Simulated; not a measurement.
Input:

```yaml
crystal:
  periodic: [false, false, false]
  atoms:
    - { symbol: B, position_ang: [1.36367, 1.59867, -0.59279] }
    - { symbol: O, position_ang: [0.7272, 0.47545, -0.28178] }
    - { symbol: Al, position_ang: [-0.02493, -0.97084, 0.08065] }
    - { symbol: "N", position_ang: [-1.69783, -1.02996, 0.67153] }
    - { symbol: H, position_ang: [1.2201, 2.07581, -1.66275] }
    - { symbol: H, position_ang: [2.06356, 2.11576, 0.20429] }
    - { symbol: H, position_ang: [0.86343, -2.17557, -0.14714] }
    - { symbol: H, position_ang: [-2.19942, -1.87198, 0.93145] }
    - { symbol: H, position_ang: [-2.30855, -0.23742, 0.81499] }
basis:
  gaussian: { orbitals: cc-pVDZ }
hamiltonian:
  xc: revpbe
  dispersion: d4
relax:
  f_tol: 0.015
  max_steps: 40
output:
  orbitals: {}
```

Launched with:

```bash
$ dft run input.yaml --threads 1 --pin off --max-ram 2048MiB --backend cpu --events-out ev --progress --plain --runs-dir out
```

Hardware: 1 thread of Arm Neoverse V1, on a shared host.

Task: Roughly how long does this run take, and how much memory?

Result: 23 s, with a peak of 0.14 GiB, for 7 ionic steps.
